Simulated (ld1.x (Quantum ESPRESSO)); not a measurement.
**LDA (PZ) ultrasoft dataset for Ca, scalar-relativistic all-electron reference.**

```json
{
 "Element": "calcium",
 "Generator": "ld1.x (Quantum ESPRESSO) 7.5",
 "Type": "ultrasoft",
 "Functional": "LDA (PZ)",
 "Relativity": "scalar-relativistic",
 "Frozen core": "[Ne] 3s2",
 "Valence charge": "8",
 "Reference configuration": "3p6 3d0 4s2 4p0",
 "Partial waves": "4s (bound): rcut 2.00, rcutus 2.75 bohr; 4s channel at 0.55 Ry: rcut 2.00, rcutus 2.75 bohr; 3p (bound): rcut 1.75, rcutus 2.00 bohr; 4p (bound, empty): rcut 1.75, rcutus 2.00 bohr; 3d (bound, empty): rcut 1.25, rcutus 1.50 bohr; 3d channel at 0.25 Ry: rcut 1.25, rcutus 1.50 bohr",
 "Local potential": "all-electron potential smoothed inside 1.75 bohr (lloc = -1)",
 "Core correction": "none",
 "Augmentation charge": "PSQ, inside the norm-conserving radii"
}
```

All-electron outer shells of the reference configuration (LDA (PZ), scalar-relativistic, ld1.x):

```json
{"shell": "2p", "level (eV)": "-334.59", "outermost node (bohr)": "–", "outermost maximum (bohr)": "0.25"}
{"shell": "3s", "level (eV)": "-46.82", "outermost node (bohr)": "0.45", "outermost maximum (bohr)": "0.99"}
{"shell": "3p", "level (eV)": "-27.98", "outermost node (bohr)": "0.42", "outermost maximum (bohr)": "1.04"}
{"shell": "4s", "level (eV)": "-3.87", "outermost node (bohr)": "1.43", "outermost maximum (bohr)": "3.33"}
{"shell": "3d", "level (eV)": "-2.13", "outermost node (bohr)": "–", "outermost maximum (bohr)": "1.29"}
{"shell": "4p", "level (eV)": "-1.44", "outermost node (bohr)": "1.63", "outermost maximum (bohr)": "4.39"}
```

Question: Does the generator finish with these settings?

Answer: No. ld1.x (Quantum ESPRESSO) 7.5 stopped with "run_pseudo: Errors in PS-KS equation": the pseudo-atom solver did not find the valence states with the expected number of nodes, which is the usual sign of a ghost state. Before that it printed "Warning: n=1, l=0 expected 0 nodes, found 1".

Cost: the calculation behind this lasted 0.93 s of wall time on one thread (processor not recorded).
